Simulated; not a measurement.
Nd3+, configuration [Xe] 4f3. Calculated with a radial shooting solver on a logarithmic mesh with Libxc functionals: scalar-relativistic Kohn-Sham, PW91, spin-polarised, spherical densities, finite nucleus; open shells are filled with parallel spins first (spin-orbit coupling, left out, can overturn this in heavy ions); Fermi nuclear charge, rms radius 4.9123 fm.

Unscreened Slater integrals over Kohn-Sham orbitals (hartree). They are taken over the spin-up orbitals. Empty in this configuration: 5d.

| integral | value |
|---|---|
| F0(4f,4f) | 0.96236 |
| F2(4f,4f) | 0.45208 |
| F4(4f,4f) | 0.28250 |
| F6(4f,4f) | 0.20290 |
| F0(4f,5p) | 0.64855 |
| F2(4f,5p) | 0.23819 |
| G2(4f,5p) | 0.13216 |
| G4(4f,5p) | 0.10127 |
| F0(4f,5s) | 0.71807 |
| G3(4f,5s) | 0.14887 |
| F0(4f,4d) | 1.0935 |
| F2(4f,4d) | 0.51835 |
| F4(4f,4d) | 0.32947 |
| G1(4f,4d) | 0.61184 |
| G3(4f,4d) | 0.38186 |
| G5(4f,4d) | 0.26936 |
| F0(4f,5d) | 0.49931 |
| F2(4f,5d) | 0.14162 |
| F4(4f,5d) | 0.072617 |
| G1(4f,5d) | 0.073307 |
| G3(4f,5d) | 0.058750 |
| G5(4f,5d) | 0.044665 |
| F0(5p,5p) | 0.54951 |
| F2(5p,5p) | 0.29767 |
| F0(5p,5s) | 0.58407 |
| G1(5p,5s) | 0.39304 |
| F0(5p,4d) | 0.68471 |
| F2(5p,4d) | 0.19728 |
| G1(5p,4d) | 0.055905 |
| G3(5p,4d) | 0.054533 |
| F0(5p,5d) | 0.45390 |
| F2(5p,5d) | 0.22398 |
| G1(5p,5d) | 0.26314 |
| G3(5p,5d) | 0.16367 |
| F0(5s,5s) | 0.62836 |
| F0(5s,4d) | 0.76710 |
| G2(5s,4d) | 0.084149 |
| F0(5s,5d) | 0.47058 |
| G2(5s,5d) | 0.16938 |
| F0(4d,4d) | 1.2808 |
| F2(4d,4d) | 0.65196 |
| F4(4d,4d) | 0.43615 |
| F0(4d,5d) | 0.51642 |
| F2(4d,5d) | 0.10557 |
| F4(4d,5d) | 0.044673 |
| G0(4d,5d) | 0.023285 |
| G2(4d,5d) | 0.027964 |
| G4(4d,5d) | 0.023079 |
| F0(5d,5d) | 0.39890 |
| F2(5d,5d) | 0.21126 |
| F4(5d,5d) | 0.14098 |

Derived for the open shells (J is the average intra-shell exchange parameter used in DFT+U). 4f: F4/F2 = 0.625, F6/F2 = 0.449, J = (286 F2 + 195 F4 + 250 F6)/6435 = 0.03654 hartree.

Timing: the run behind this took 0.34 s of wall time on one thread (processor not recorded).
